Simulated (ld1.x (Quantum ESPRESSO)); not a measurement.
**silicon (Si): ultrasoft pseudisation with BLYP, scalar-relativistic reference atom.**

ld1.x (Quantum ESPRESSO) 7.5 input, shortened:

```
&input
   title='Si', zed=14., rel=1, dft='BLYP', iswitch=3,
   config='[Ne] 3s2 3p2 3d-2'
 /
 &inputp
   pseudotype=3, tm=.true., lloc=-1, rcloc=1.10,
   nlcc=.true., new_core_ps=.true., rcore=1.20
 /
6
3S  1  0   2.00   0.00  1.00  1.35  0.0
3S  1  0   0.00  -0.10  1.00  1.35  0.0
3P  2  1   2.00   0.00  1.85  2.45  0.0
3P  2  1   0.00   0.05  1.85  2.45  0.0
3D  3  2  -2.00   0.50  1.60  2.15  0.0
3D  3  2  -2.00   2.60  1.60  2.15  0.0
 &test
   configts(1)='3s2 3p2'
 /
```

All-electron outer shells of the reference configuration (BLYP, scalar-relativistic, ld1.x):

| shell | level (eV) | outermost node (bohr) | outermost maximum (bohr) |
| --- | --- | --- | --- |
| 2s | -139.30 | 0.15 | 0.45 |
| 2p | -95.56 | – | 0.39 |
| 3s | -10.68 | 0.72 | 1.77 |
| 3p | -3.93 | 0.72 | 2.14 |

Q: Does this generation succeed?

A: No. ld1.x (Quantum ESPRESSO) 7.5 stopped with "run_pseudo: Errors in PS-KS equation": the pseudo-atom solver did not find the valence states with the expected number of nodes, which is the usual sign of a ghost state. Before that it printed "Warning: n=1, l=0 expected 0 nodes, found 1".

Run time: the calculation behind this lasted 0.62 s of wall time on one thread (processor not recorded).
